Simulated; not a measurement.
Consider the redistribution: `OB[SiH2][AlH2]` + `C[AsH]C` → `C[AsH][AlH2]` + `C[SiH2]BO`.

Gas-phase electronic energies from the program, PBE0-D4/def2-TZVP geometries. CCSD(T)/CBS is the MP2 limit (def2-TZVPP, def2-QZVPP) plus CCSD(T) − MP2 in def2-TZVPP, frozen cores. Functionals use def2-TZVPP. B3LYP here is the variant with VWN-RPA as its local correlation; programs differ in this. HSE06 is defined as in plane-wave codes. For As outer-core shells are correlated without core-valence functions, which leaves a few kJ/mol of doubt a bond. Scalar relativity is left out up to krypton. Each species was taken in one conformer, which may not be the lowest.

```json
{"level": "LDA (SPW92)", "ΔE (kJ/mol)": "-56.3", "difference from CCSD(T)/CBS": "6.7"}
{"level": "PBE-D4", "ΔE (kJ/mol)": "-53.6", "difference from CCSD(T)/CBS": "9.4"}
{"level": "revPBE-D4", "ΔE (kJ/mol)": "-51.5", "difference from CCSD(T)/CBS": "11.5"}
{"level": "BLYP-D4", "ΔE (kJ/mol)": "-57.7", "difference from CCSD(T)/CBS": "5.3"}
{"level": "r2SCAN-D4", "ΔE (kJ/mol)": "-60.2", "difference from CCSD(T)/CBS": "2.8"}
{"level": "B97M-V", "ΔE (kJ/mol)": "-53.4", "difference from CCSD(T)/CBS": "9.6"}
{"level": "PBE0-D4", "ΔE (kJ/mol)": "-57.8", "difference from CCSD(T)/CBS": "5.2"}
{"level": "B3LYP-D4", "ΔE (kJ/mol)": "-61.3", "difference from CCSD(T)/CBS": "1.7"}
{"level": "r2SCANh-D4", "ΔE (kJ/mol)": "-61.5", "difference from CCSD(T)/CBS": "1.5"}
{"level": "r2SCAN0-D4", "ΔE (kJ/mol)": "-63.3", "difference from CCSD(T)/CBS": "-0.3"}
{"level": "HSE06-D4", "ΔE (kJ/mol)": "-57.9", "difference from CCSD(T)/CBS": "5.1"}
{"level": "BHLYP-D4", "ΔE (kJ/mol)": "-65.9", "difference from CCSD(T)/CBS": "-2.9"}
{"level": "CAM-B3LYP-D4", "ΔE (kJ/mol)": "-63.9", "difference from CCSD(T)/CBS": "-0.9"}
{"level": "ωB97X-V", "ΔE (kJ/mol)": "-60.2", "difference from CCSD(T)/CBS": "2.8"}
{"level": "ωB97M-V", "ΔE (kJ/mol)": "-66.5", "difference from CCSD(T)/CBS": "-3.5"}
{"level": "B2PLYP", "ΔE (kJ/mol)": "-62.6", "difference from CCSD(T)/CBS": "0.4"}
{"level": "PBE-QIDH", "ΔE (kJ/mol)": "-61.9", "difference from CCSD(T)/CBS": "1.1"}
{"level": "PBE", "ΔE (kJ/mol)": "-53.4", "difference from CCSD(T)/CBS": "9.6"}
{"level": "BLYP", "ΔE (kJ/mol)": "-57.5", "difference from CCSD(T)/CBS": "5.5"}
{"level": "r2SCAN", "ΔE (kJ/mol)": "-60.1", "difference from CCSD(T)/CBS": "2.9"}
{"level": "PBE0", "ΔE (kJ/mol)": "-57.6", "difference from CCSD(T)/CBS": "5.4"}
{"level": "B3LYP", "ΔE (kJ/mol)": "-61.0", "difference from CCSD(T)/CBS": "2.0"}
{"level": "r2SCANh", "ΔE (kJ/mol)": "-61.4", "difference from CCSD(T)/CBS": "1.6"}
{"level": "r2SCAN0", "ΔE (kJ/mol)": "-63.2", "difference from CCSD(T)/CBS": "-0.2"}
{"level": "HSE06", "ΔE (kJ/mol)": "-57.6", "difference from CCSD(T)/CBS": "5.4"}
{"level": "BHLYP", "ΔE (kJ/mol)": "-65.3", "difference from CCSD(T)/CBS": "-2.3"}
{"level": "CAM-B3LYP", "ΔE (kJ/mol)": "-63.7", "difference from CCSD(T)/CBS": "-0.7"}
{"level": "LC-ωPBE", "ΔE (kJ/mol)": "-61.3", "difference from CCSD(T)/CBS": "1.7"}
{"level": "RPA@PBE/def2-TZVPP", "ΔE (kJ/mol)": "-54.6", "difference from CCSD(T)/CBS": "8.4"}
{"level": "HF/def2-SVP", "ΔE (kJ/mol)": "-66.5", "difference from CCSD(T)/CBS": "-3.5"}
{"level": "CCSD/def2-SVP", "ΔE (kJ/mol)": "-59.7", "difference from CCSD(T)/CBS": "3.3"}
{"level": "CCSD(T)/def2-SVP", "ΔE (kJ/mol)": "-58.7", "difference from CCSD(T)/CBS": "4.3"}
{"level": "MP2/def2-TZVPP", "ΔE (kJ/mol)": "-64.7", "difference from CCSD(T)/CBS": "-1.7"}
{"level": "SCS-MP2/def2-TZVPP", "ΔE (kJ/mol)": "-62.6", "difference from CCSD(T)/CBS": "0.4"}
{"level": "CCSD(T)/def2-TZVPP", "ΔE (kJ/mol)": "-58.1", "difference from CCSD(T)/CBS": "4.9"}
{"level": "HF/def2-QZVPP", "ΔE (kJ/mol)": "-67.0", "difference from CCSD(T)/CBS": "-4.0"}
{"level": "MP2/def2-QZVPP", "ΔE (kJ/mol)": "-67.5", "difference from CCSD(T)/CBS": "-4.5"}
{"level": "SCS-MP2/def2-QZVPP", "ΔE (kJ/mol)": "-65.0", "difference from CCSD(T)/CBS": "-2.0"}
{"level": "HF/CBS(def2)", "ΔE (kJ/mol)": "-67.0", "difference from CCSD(T)/CBS": "-4.0"}
{"level": "CCSD/CBS(def2)", "ΔE (kJ/mol)": "-64.1", "difference from CCSD(T)/CBS": "-1.1"}
{"level": "CCSD(T)/CBS", "ΔE (kJ/mol)": "-63.0", "difference from CCSD(T)/CBS": "0"}
```

Largest T1 diagnostic among the species: 0.015.

Leaving LDA and LC-ωPBE aside and taking each functional with its dispersion term where it has one, the values spread over 14.9 kJ/mol, from ωB97M-V to revPBE-D4. From PBE to PBE0 (25 % exact exchange), in def2-TZVPP and without D4, ΔE moves by −4.2 kJ/mol.

CCSD(T)/CBS has its own doubt, a few kJ/mol and more with outer-core shells, so smaller differences from it don't rank the levels.

Wall times of runs on species here (9 to 11 atoms): LC-wPBE/def2-TZVPP single point (3 runs), 1.4 to 3.5 s each on 2 to 4 threads; PBE0-D4/def2-TZVPP single point (4 runs), 1.4 to 4.1 s each on 2 to 4 threads; HSE06-D4/def2-TZVPP single point, 4.4 s on 2 threads; r2SCAN0-D4/def2-TZVPP single point (4 runs), 2.3 to 7 s each on 2 to 4 threads; wB97M-V/def2-TZVPP single point (4 runs), 5.5 to 18 s each on 2 to 4 threads; PBE0-D4/def2-TZVP vibrational analysis (4 runs), 63 s to 2.9 min each on 2 to 4 threads. They ran on AMD EPYC 9B45 or Arm Neoverse V1 (where recorded). Some hosts were shared, so the times are rough. The program was a development build.
